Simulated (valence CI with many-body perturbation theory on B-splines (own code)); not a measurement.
# Energy levels of Cn CVII

Computed by configuration interaction combined with many-body perturbation theory (CI+MBPT): four valence electrons over a frozen Dirac-Fock core [He], radial functions for each j: 11 s, 11 p, 9 d, 7 f, 5 g, 2 h, 1 i, with the one-electron correlation potential Σ1 (screened to all orders), the two-electron term Σ2, the three-electron term Σ3, Breit, model QED; selected single and double excitations, second order for the rest (own B-spline code, finite nucleus).

No measured spectrum was set against this ion. As an estimate, large intervals hold to a few tenths of a per cent, small ones and those within an open d or f shell to about a per cent. Among the levels kept, up to 270 cm⁻¹ of a level comes from second order outside the variational space, and about a tenth of that is noise between levels of different J, which matters for small intervals. The start configuration was taken from a lighter ion of the sequence.

Levels 1 to 39 of 39, with energies above the lowest level, (2s^2 2p1/2^2) J=0. "Leading %" is the weight of the configuration and term that name the level; weights of strongly mixed levels are sums over their largest components and can fall short. In the jj column 3d3/2^4 stands for four electrons in 3d with j = 3/2. Lifetimes count E1, E2, E3, M1 and M2 decay at the calculated energies, and are blank where another channel may lead or the interval is too uncertain; long ones can be off by a factor of two.

```tsv
No.	Configuration	Term	J	E (eV)	Leading %	Lifetime	g	Leading jj
1	2s²2p²	³P	0	0	67			2s^2 2p1/2^2 (100 %)
2	2s²2p²	³P	1	11221	100	141 fs	1.428	2s^2 2p1/2 2p3/2 (100 %)
3	2s²2p²	¹D	2	11230	66	3.85 ps	1.067	2s^2 2p1/2 2p3/2 (100 %)
4	2s2p³	³P°	2	11764	50	7.89 ps	1.408	2s 2p1/2^2 2p3/2 (100 %)
5	2s2p³	¹P°	1	11930	33	799 as	1.088	2s 2p1/2^2 2p3/2 (100 %)
6	2s²2p²	³P	2	22584	66	40.1 fs	1.245	2s^2 2p3/2^2 (99 %)
7	2s²2p²	¹S	0	22705	66	39.0 fs		2s^2 2p3/2^2 (99 %)
8	2s2p³	⁵S°	2	22971	51	3.15 fs	1.501	2s 2p1/2 2p3/2^2 (100 %)
9	2s2p³	³D°	3	23006	100	3.34 fs	1.229	2s 2p1/2 2p3/2^2 (100 %)
10	2s2p³	³P°	0	23167	100	1.04 fs		2s 2p1/2 2p3/2^2 (100 %)
11	2s2p³	¹D°	2	23199	74	531 as	0.984	2s 2p1/2 2p3/2^2 (100 %)
12	2s2p³	³S°	1	23203	50	547 as	1.264	2s 2p1/2 2p3/2^2 (100 %)
13	2s2p³	³P°	1	23207	61	937 as	1.203	2s 2p1/2 2p3/2^2 (100 %)
14	2p⁴	³P	2	23777	66	543 as	1.248	2p1/2^2 2p3/2^2 (99 %)
15	2p⁴	¹S	0	23899	66	525 as		2p1/2^2 2p3/2^2 (99 %)
16	2s²2p3s	³P°	0	30519	100	447 as		2s^2 2p1/2 3s (100 %)
17	2s²2p3s	³P°	1	30520	67	393 as	1.235	2s^2 2p1/2 3s (100 %)
18	2s²2p3p	³D	1	30659	74	27.7 fs	0.566	2s^2 2p1/2 3p1/2 (100 %)
19	2s²2p3p	³P	0	30782	66	11.8 fs		2s^2 2p1/2 3p1/2 (98 %)
20	2s2p²3s	⁵P	1	31033	38	445 as	1.913	2s 2p1/2^2 3s (100 %)
21	2s2p²3s	³P	0	31125	66	470 as		2s 2p1/2^2 3s (98 %)
22	2s2p²3p	³P°	1	31196	33	253 as	1.244	2s 2p1/2^2 3p1/2 (100 %)
23	2s2p²3p	³P°	0	31206	55	22.6 fs		2s 2p1/2^2 3p1/2 (100 %)
24	2s²2p3p	³D	2	34024	50	5.25 fs	1.103	2s^2 2p1/2 3p3/2 (100 %)
25	2s²2p3p	³P	1	34028	50	5.60 fs	1.488	2s^2 2p1/2 3p3/2 (100 %)
26	2s²2p3d	³F°	2	34133	75	645 as	0.701	2s^2 2p1/2 3d3/2 (100 %)
27	2s²2p3d	³D°	1	34159	50	70.4 as	0.820	2s^2 2p1/2 3d3/2 (100 %)
28	2s2p³	³P°	2	34466	50	1.06 fs	1.395	2s 2p3/2^3 (100 %)
29	2s2p²3p	³P°	2	34541	38	5.03 fs	1.441	2s 2p1/2^2 3p3/2 (100 %)
30	2s2p²3p	³D°	1	34558	28	659 as	1.148	2s 2p1/2^2 3p3/2 (100 %)
31	2s2p³	¹P°	1	34632	34	444 as	1.096	2s 2p3/2^3 (100 %)
32	2s2p²3d	³D	1	34653	49	671 as	0.481	2s 2p1/2^2 3d3/2 (100 %)
33	2s2p²3d	³D	2	34653	30	583 as	1.044	2s 2p1/2^2 3d3/2 (100 %)
34	2s²2p3d	³F°	3	34820	45	118 as	1.058	2s^2 2p1/2 3d5/2 (100 %)
35	2s²2p3d	³P°	2	34820	48	117 as	1.272	2s^2 2p1/2 3d5/2 (100 %)
36	2p⁴	³P	1	35092	100	353 as	1.428	2p1/2 2p3/2^3 (100 %)
37	2p⁴	¹D	2	35100	67	357 as	1.065	2p1/2 2p3/2^3 (100 %)
38	2s2p²3d	³D	3	35322	40	118 as	1.284	2s 2p1/2^2 3d5/2 (100 %)
39	2s2p²3d	³D	2	35347	27	116 as	1.043	2s 2p1/2^2 3d5/2 (100 %)
```

Where two levels of one J and parity lie close, their mixing, g and order are uncertain.

The ionisation energy to 2s²2p ²P°1/2 of the next ion comes out as 52471 eV. All 39 levels together are meant to be complete up to 39280 eV.

Time and hardware: the calculation behind this took 3 min of wall time on one thread of Arm Neoverse V1. The host was shared, so the time is rough.
